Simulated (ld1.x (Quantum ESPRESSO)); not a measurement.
## Scattering properties, PAW potential for Pm

promethium (Pm), PAW, made with ld1.x (Quantum ESPRESSO) 7.5 (PBE, fully relativistic). Core [Kr] 4d10, reference 4f4 5s2 5p6 5d1 6s2 6p0. Waves: 5s (bound): rcut 2.40, rcutus 2.85 bohr; 6s (bound): rcut 2.40, rcutus 2.85 bohr; 5p (bound): rcut 2.20, rcutus 2.50 bohr; 6p (bound, empty): rcut 2.20, rcutus 2.50 bohr; 5d (bound): rcut 1.70, rcutus 2.20 bohr; 5d channel at 1.15 Ry: rcut 1.70, rcutus 2.20 bohr; 4f (bound): rcut 0.85, rcutus 1.00 bohr; 4f channel at 4.05 Ry: rcut 0.85, rcutus 1.00 bohr. Local part: all-electron potential smoothed inside 2.65 bohr (lloc = -2). Core correction: Bessel-smoothed model core, default radius (core density twice the valence density). Augmentation charge: BESSEL, radius 0.75 bohr.

Open shells are filled in proportion to 2j + 1 (rel_dist='average').

The phase is arctan(r·u′/u) with u = r·R(r), unwrapped; energies in Ry, scanned from -5 to 5 Ry. A pole is an energy at which the radial function vanishes at the test radius. The pseudo phase is shifted by a multiple of π to meet the all-electron one at the reference energy, and phase errors are pseudo minus all-electron; the curves can meet again beyond the range given. Levels narrower than the energy grid can be missing from the lists of poles.

```
channel  radius (bohr)  reference energy (Ry)  poles, all-electron  poles, pseudo  unbroken range about the reference energy with phases within 0.05 rad  phase error 1 Ry above the reference energy (rad)
      s           3.10                  -0.29          -3.28, 2.15    -3.28, 2.14                                                              below 4.4                                             -0.000
   p1/2           3.10                  -0.11          -1.94, 3.11    -1.94, 3.01                                                              below 4.5                                             -0.006
   p3/2           3.10                  -0.09          -1.65, 3.42    -1.65, 3.29                                                              below 4.7                                             -0.008
   d3/2           3.10                  -0.22                 0.40           0.40                                                        the whole range                                             +0.000
   d5/2           3.10                  -0.20                 0.45           0.45                                                        the whole range                                             +0.000
   f5/2           3.10                  -0.57          -0.55, 2.97    -0.55, 2.98                                                              below 1.2                                             +0.005
   f7/2           3.10                  -0.53          -0.51, 2.99    -0.51, 3.00                                                              below 1.2                                             +0.006
```

The ghost test of this file was not conclusive.

Phases in the p3/2 channel:

```json
{"E (Ry)": "-5.00", "all-electron": "1.414", "pseudo": "1.414"}
{"E (Ry)": "-4.74", "all-electron": "1.409", "pseudo": "1.409"}
{"E (Ry)": "-4.48", "all-electron": "1.403", "pseudo": "1.403"}
{"E (Ry)": "-4.22", "all-electron": "1.396", "pseudo": "1.396"}
{"E (Ry)": "-3.96", "all-electron": "1.389", "pseudo": "1.388"}
{"E (Ry)": "-3.70", "all-electron": "1.379", "pseudo": "1.379"}
{"E (Ry)": "-3.44", "all-electron": "1.368", "pseudo": "1.368"}
{"E (Ry)": "-3.18", "all-electron": "1.355", "pseudo": "1.354"}
{"E (Ry)": "-2.92", "all-electron": "1.336", "pseudo": "1.336"}
{"E (Ry)": "-2.66", "all-electron": "1.309", "pseudo": "1.309"}
{"E (Ry)": "-2.40", "all-electron": "1.262", "pseudo": "1.262"}
{"E (Ry)": "-2.14", "all-electron": "1.136", "pseudo": "1.136"}
{"E (Ry)": "-1.88", "all-electron": "-0.406", "pseudo": "-0.406"}
{"E (Ry)": "-1.62", "all-electron": "-1.593", "pseudo": "-1.593"}
{"E (Ry)": "-1.36", "all-electron": "-1.712", "pseudo": "-1.712"}
{"E (Ry)": "-1.10", "all-electron": "-1.770", "pseudo": "-1.770"}
{"E (Ry)": "-0.84", "all-electron": "-1.816", "pseudo": "-1.816"}
{"E (Ry)": "-0.58", "all-electron": "-1.863", "pseudo": "-1.863"}
{"E (Ry)": "-0.32", "all-electron": "-1.922", "pseudo": "-1.922"}
{"E (Ry)": "-0.06", "all-electron": "-2.003", "pseudo": "-2.002"}
{"E (Ry)": "0.20", "all-electron": "-2.129", "pseudo": "-2.129"}
{"E (Ry)": "0.46", "all-electron": "-2.356", "pseudo": "-2.357"}
{"E (Ry)": "0.72", "all-electron": "-2.808", "pseudo": "-2.812"}
{"E (Ry)": "0.98", "all-electron": "-3.510", "pseudo": "-3.519"}
{"E (Ry)": "1.24", "all-electron": "-4.030", "pseudo": "-4.039"}
{"E (Ry)": "1.50", "all-electron": "-4.292", "pseudo": "-4.299"}
{"E (Ry)": "1.76", "all-electron": "-4.433", "pseudo": "-4.439"}
{"E (Ry)": "2.02", "all-electron": "-4.519", "pseudo": "-4.525"}
{"E (Ry)": "2.28", "all-electron": "-4.577", "pseudo": "-4.584"}
{"E (Ry)": "2.54", "all-electron": "-4.620", "pseudo": "-4.627"}
{"E (Ry)": "2.80", "all-electron": "-4.653", "pseudo": "-4.661"}
{"E (Ry)": "3.06", "all-electron": "-4.680", "pseudo": "-4.690"}
{"E (Ry)": "3.32", "all-electron": "-4.704", "pseudo": "-4.716"}
{"E (Ry)": "3.58", "all-electron": "-4.725", "pseudo": "-4.740"}
{"E (Ry)": "3.84", "all-electron": "-4.745", "pseudo": "-4.763"}
{"E (Ry)": "4.10", "all-electron": "-4.764", "pseudo": "-4.788"}
{"E (Ry)": "4.36", "all-electron": "-4.784", "pseudo": "-4.816"}
{"E (Ry)": "4.62", "all-electron": "-4.804", "pseudo": "-4.850"}
{"E (Ry)": "4.88", "all-electron": "-4.827", "pseudo": "-4.894"}
```

Time and hardware: the calculation behind this needed 2.9 s of wall time on one thread (processor not recorded).
